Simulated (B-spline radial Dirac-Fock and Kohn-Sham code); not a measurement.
Core and valence levels of Lr⁹³⁺

System: lawrencium as Lr⁹³⁺, configuration 1s2 2s2 2p6; nuclear rms radius 5.9465 fm (A = 266).

These are calculated numbers from a radial B-spline solver; the model is multi-electron Dirac-Fock with separately optimised hole states, Breit and Lamb-shift corrections added in first order. Correlation and solid-state effects are left out. Energies are counted from the vacuum level.

All terms are in eV, carry their sign (relaxation lowers the binding energy) and add up to the binding energy; ⟨r⟩ is the mean radius of the orbital in the initial state.

| subshell | −ε (Koopmans) | relaxation | Gaunt | retardation | QED | binding energy | ⟨r⟩ (bohr) |
| --- | --- | --- | --- | --- | --- | --- | --- |
| 1s | 164866.7 | -32.53 | -742.42 | 63.66 | -388.67 | 163766.8 | 0.011 |
| 2s | 40324.6 | -3.73 | -92.06 | 6.27 | -72.30 | 40162.8 | 0.046 |
| 2p1/2 | 39508.5 | -6.68 | -159.16 | 10.74 | -11.83 | ? | 0.037 |
| 2p3/2 | 32458.9 | -3.13 | -87.57 | 23.17 | -11.89 | 32379.5 | 0.048 |

Question: Which binding energy belongs in the row of 2p1/2?

Answer: 39341.6 eV, the sum of the terms in that row (to rounding).

For the deepest level, K (1s), the Breit terms make up -0.414 % of the binding energy, QED -0.237 % and orbital relaxation -0.020 %.

Going to the tabulated ground configuration of the next ion removes an electron from L3 (2p3/2), computed at 32379.5 eV. NIST lists 32400 ± 400 eV as the ionisation energy of this species (theoretical), +20.48 eV from the computed value, within the stated uncertainty.
